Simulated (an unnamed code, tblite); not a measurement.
Forces on cis-NiBr2(en)2 (C₄H₁₆Br₂N₄Ni) at its r2SCAN-D4/def2-SVP geometry. The state is a triplet with charge 0.

The xTB rows come from tblite. Single mean-field runs in def2-TZVP are fitted with def2-universal-jkfit. Another isomer (triplet) lies 0.57 eV lower at PBE0-D4/def2-TZVP; other spin states weren't run for this one.

GFN1-xTB (tblite), largest force 1.78 eV/Å:

```xyz
27
positions Å, forces eV/Å
Br    2.865   -0.225    1.246   -0.666   -0.091   -0.208
Br   -0.500   -2.343    2.016    0.248    0.541   -0.366
C     1.702    0.116   -2.035    0.443    0.226   -0.001
C     0.987   -1.221   -2.197   -0.340   -0.189   -0.474
C    -1.338    1.602    1.713   -0.046    0.608   -0.059
C    -2.304    0.538    1.204   -0.347   -0.331    0.134
N     1.024    0.936   -1.014   -0.033    0.505   -0.261
N     0.900   -1.855   -0.884    0.215   -0.501    0.273
N    -0.069    0.952    2.030    0.343   -0.101    0.495
N    -1.705   -0.196    0.074   -0.431    0.000   -0.378
Ni    0.403   -0.438    0.556    0.881   -0.954    1.214
H     0.353    1.580   -1.438    0.371   -0.223    0.053
H     1.726    1.477   -0.499   -0.210   -0.161   -0.451
H     1.787    0.630   -3.008   -0.139   -0.030    0.257
H     2.720   -0.074   -1.657   -0.174    0.027   -0.026
H    -0.040   -1.062   -2.571    0.250   -0.017    0.153
H     1.514   -1.835   -2.953   -0.028    0.018    0.316
H     1.821   -2.141   -0.534   -0.334    0.067   -0.450
H     0.289   -2.671   -0.847    0.322    0.275   -0.322
H    -0.150    0.327    2.838   -0.169    0.479   -0.245
H     0.702    1.596    2.213   -0.529   -0.051    0.038
H    -1.792    2.135    2.571    0.218   -0.225   -0.054
H    -1.152    2.357    0.927   -0.015   -0.238    0.171
H    -2.466   -0.201    2.006    0.056    0.101   -0.136
H    -3.280    0.990    0.951    0.260   -0.102   -0.090
H    -1.992    0.201   -0.822   -0.035   -0.142    0.410
H    -2.004   -1.176    0.115   -0.112    0.510    0.008
```

GFN2-xTB (tblite), largest force 0.64 eV/Å:

```
Br -0.265 -0.119 0.092
Br 0.262 0.120 -0.096
C 0.365 0.379 0.127
C -0.347 -0.311 -0.235
C 0.185 0.488 0.010
C -0.302 -0.448 -0.040
N 0.081 0.140 -0.315
N 0.055 -0.140 -0.093
N -0.015 0.100 0.147
N -0.332 0.133 -0.029
Ni 0.317 -0.342 0.435
H 0.171 -0.184 0.094
H -0.205 -0.019 -0.247
H -0.074 -0.107 0.220
H -0.223 -0.044 -0.182
H 0.270 0.008 0.133
H -0.020 0.066 0.240
H -0.053 -0.002 -0.208
H 0.122 0.070 -0.212
H -0.112 0.181 -0.020
H -0.244 0.061 0.045
H 0.137 -0.194 -0.078
H -0.053 -0.245 0.168
H 0.014 0.271 -0.106
H 0.244 -0.078 0.013
H 0.074 -0.082 0.244
H -0.053 0.297 -0.107
```

PBE-D4/def2-TZVP (unnamed code), largest force 0.32 eV/Å:

```
Br 0.046 -0.023 0.038
Br 0.016 -0.048 0.048
C 0.189 -0.028 -0.162
C -0.080 0.023 -0.313
C -0.182 0.262 -0.050
C -0.192 0.030 0.159
N 0.070 0.204 -0.066
N 0.087 -0.177 0.090
N 0.113 -0.036 0.183
N -0.191 -0.071 -0.101
Ni 0.030 -0.032 0.042
H -0.051 -0.005 0.013
H 0.026 -0.002 0.034
H -0.017 -0.037 0.056
H -0.050 0.021 -0.036
H 0.066 -0.017 0.033
H -0.019 0.030 0.060
H 0.043 0.009 0.012
H -0.057 -0.002 0.010
H -0.019 -0.036 0.022
H 0.037 0.024 -0.037
H 0.034 -0.047 -0.039
H -0.003 -0.052 0.055
H -0.010 0.044 -0.048
H 0.067 -0.017 0.011
H 0.037 0.020 -0.032
H 0.011 -0.039 0.018
```

Wall times with 27 atoms in the input: PBE-D4/def2-TZVP single point in the unnamed code, 5.5 s on one NVIDIA H100 GPU, with 2 threads of AMD EPYC 7R13. The hosts and some GPUs were shared, so the times are rough. The unnamed code was a development build.
